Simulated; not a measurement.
The gradient vanishes at this geometry of H4Si3 (point group C2v).

```xyz
7

Si    -1.1427    -0.1026     0.0228
Si    -0.0168     2.0310    -0.3479
Si     1.1442    -0.0859     0.0098
H     -1.8748    -0.2633     1.3180
H     -1.8847    -0.6853    -1.1387
H      1.8934    -0.2360     1.2964
H      1.8813    -0.6578    -1.1603
```
Charge 0, spin multiplicity 1.

Problem. Minimum or saddle, according to PBE/def2-TZVP, restricted as run?

Solution. Saddle of order 2, 231i, 194i cm⁻¹. Modes (cm⁻¹): 231i, 194i, 304, 334, 368, 374, 476, 556, 616, 828, 828, 2135, 2136, 2158, 2166. The lowest imaginary mode moves mainly H7, H5, H6, H4. Stepping along it and relaxing lowers the energy by 8.90 kcal/mol: the bonds are kept (that point against this one: Si1–Si3 2.55 against 2.29 Å, the two bonds to Si2 2.26 against 2.44 Å; sorted bond angles differing by up to 29°; H–Si–Si–Si torsions including 43/95/132° against 107/111°), and the point group is then Cs (minimum).
